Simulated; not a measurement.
Reaction (atomization): `[SiH3]CBS` → B• + C• + 7 H• + S• + Si•

Isolated molecules relaxed with PBE0-D4/def2-TZVP; ΔE leaves out vibrations. CCSD(T)/CBS is the MP2 limit (def2-TZVPP, def2-QZVPP) plus CCSD(T) − MP2 in def2-TZVPP, frozen cores. This one scheme is used for every species, atoms too. DFT in def2-TZVPP. HSE06 is defined as in plane-wave codes. No spin–orbit coupling; open shells (•) take unrestricted orbitals. Spin–orbit coupling would lower the free atoms: a little for B, C, S, Si. Each species was taken in one conformer, which may not be the lowest.

| level | ΔE (kJ/mol) |
| --- | --- |
| PBE0-D4 | 3748.0 |
| HSE06-D4 | 3749.8 |
| HF/def2-SVP | 2890.6 |
| HF/def2-QZVPP | 2879.5 |

(1) What does CCSD(T)/CBS give? (An estimate is asked.)

Largest T1 diagnostic among the species: 0.014.

Answers

(1) The calculation gave: +3739.9 kJ/mol. The listed levels differ from it by 8.1, 9.9, -849.3, -860.4 kJ/mol.

From PBE to PBE0 (25 % exact exchange), in def2-TZVPP and without D4, ΔE moves by −19.7 kJ/mol: exact exchange takes away binding that semilocal exchange gives to molecules. At CCSD(T), def2-SVP lies −186.8 kJ/mol from the extrapolated value and def2-TZVPP −83.3 kJ/mol: correlation converges slowly with the basis, and small sets miss more of it in the bonded molecule than in its fragments. In def2-TZVPP, CCSD(T) changes the Hartree–Fock value by +780.5 kJ/mol (the triples alone add +42.0 kJ/mol) and MP2 changes it by +797.8 kJ/mol; breaking electron pairs costs correlation energy, which Hartree–Fock lacks.

For atomizations the MP2-based limit and the directly extrapolated one differ by several kJ/mol either way, and by 10 to 25 for some Ge, Se and Sn compounds, so smaller differences from it don't rank the levels.

Wall times of runs on species here (11 atoms): CCSD(T)/def2-SVP single point, 4.4 s; PBE0-D4/def2-TZVPP single point, 4.9 s; MP2/def2-QZVPP single point, 34 s; PBE0-D4/def2-TZVP relaxation, 56 s; PBE0-D4/def2-TZVP vibrational analysis, 3.5 min; CCSD(T)/def2-TZVPP single point, 7.6 min. They ran on 2 threads of Arm Neoverse V1. The hosts were shared, so the times are rough. The program was a development build.
